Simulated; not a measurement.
Basis-set extrapolation for C$_{3}$H$_{6}$ClSi, SMILES `[CH]=C[SiH](C)Cl` radical (PBE0-D4/def2-TZVP geometry, frozen core). Multiplicity 2, UHF reference.

|  | def2-TZVPP | def2-QZVPP |
| --- | --- | --- |
| HF | -865.591186 | -865.618152 |
| MP2 correlation | -0.762544 | -0.821835 |
| CCSD(T) correlation | -0.866344 | not run |

Energies in hartree. Use E(X) = E(∞) + A·exp(−7.88·√X) for Hartree–Fock and E(X) = E(∞) + B·X^(−2.97) for correlation, with X = 3 and 4, and add CCSD(T) minus MP2 of the smaller set to the MP2 limit.

Task: What is the CCSD(T) energy at the basis-set limit?

Result: HF limit: -865.618152 + (-0.026966) × 0.13774 = -865.62187. MP2 limit: -0.821835 + (-0.059291) × 0.74074 = -0.86575. Higher-order term: -0.866344 − (-0.762544) = -0.10380. Total: -866.59142 hartree, 351.5 kJ/mol below CCSD(T)/def2-TZVPP.

The UHF reference is spin-contaminated (⟨S²⟩ = 0.92, T1 = 0.027).

Wall-clock times of runs on this molecule (11 atoms): PBE0-D4/def2-QZVPP single point, 12 s; PBE0-D4/def2-TZVP vibrational analysis, 1.7 min. They ran on one NVIDIA H100 GPU, with 2 threads (processor not recorded). Some GPUs were shared with other jobs. The program was a development build.
